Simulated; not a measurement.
Values are calculated unless marked as measured or tabulated.
The bohrium ion Bh9+, configuration [Rn] 5f12. Level of theory: Dirac Kohn-Sham, Slater X-alpha with alpha = 0.993, spin-unpolarised, spherical densities, point nucleus; open shells fill j = l - 1/2 first (a radial shooting solver on a logarithmic mesh with Libxc functionals).

Radial electron density D(r) = 4 pi r^2 rho(r):

```
   r/bohr * D(r) (the largest magnitude, 217, reaches the edge; | marks zero)
0.0009576 |             *
 0.001277 |                  *
 0.001703 |                       *
 0.002254 |                              *
 0.003006 |                                    *
 0.004009 |                                          *
 0.005348 |                                              *
 0.007075 |                                              *
 0.009437 |                                           *
  0.01259 |                                       *
  0.01665 |                                        *
  0.02221 |                                              *
  0.02963 |                                                     *
  0.03951 |                                                    *
  0.05228 |                                             *
  0.06973 |                                               *
    0.093 |                                                      *
   0.1231 |                                              *
   0.1641 |                                    *
   0.2189 |                                         *
    0.292 |                                *
   0.3863 |                 *
   0.5152 |                *
   0.6872 |            *
   0.9093 |       *
    1.213 |   *
    1.617 |*
    2.157 *
    2.854 *
```

D(r) has 5 maxima, at r = 0.00623, 0.0331, 0.0953, 0.226, 0.507 bohr, and minima at 0.0143, 0.0580, 0.164, 0.457 bohr, inside which lie 2.18, 10.61, 30.34, 64.07 electrons.

The calculation behind this took 0.24 s on one thread (processor not recorded).
